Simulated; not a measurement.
Cf, 98 electrons, occupied as [Rn] 5f10 7s2. All-electron calculation, scalar-relativistic Kohn-Sham, PBEsol, spin-unpolarised, spherical densities, point nucleus. Program: a radial shooting solver on a logarithmic mesh with Libxc functionals.

Unscreened Slater integrals over Kohn-Sham orbitals (eV).

F0(7s,7s): 6.2795
F0(7s,5f): 8.0257
G3(7s,5f): 0.42737
F0(7s,6p): 7.8256
G1(7s,6p): 0.73482
F0(7s,6s): 7.9888
G0(7s,6s): 0.25510
F0(5f,5f): 20.891
F2(5f,5f): 10.146
F4(5f,5f): 6.5633
F6(5f,5f): 4.7990
F0(5f,6p): 16.629
F2(5f,6p): 7.2512
G2(5f,6p): 4.8599
G4(5f,6p): 3.5389
F0(5f,6s): 19.513
G3(5f,6s): 6.0965
F0(6p,6p): 14.779
F2(6p,6p): 8.0287
F0(6p,6s): 16.353
G1(6p,6s): 9.8923
F0(6s,6s): 18.809

Derived for the open shells (J is the average intra-shell exchange parameter used in DFT+U). 5f: F4/F2 = 0.647, F6/F2 = 0.473, J = (286 F2 + 195 F4 + 250 F6)/6435 = 0.8362 eV.

Run time: the run behind this took 0.21 s (wall time) on one thread (processor not recorded).
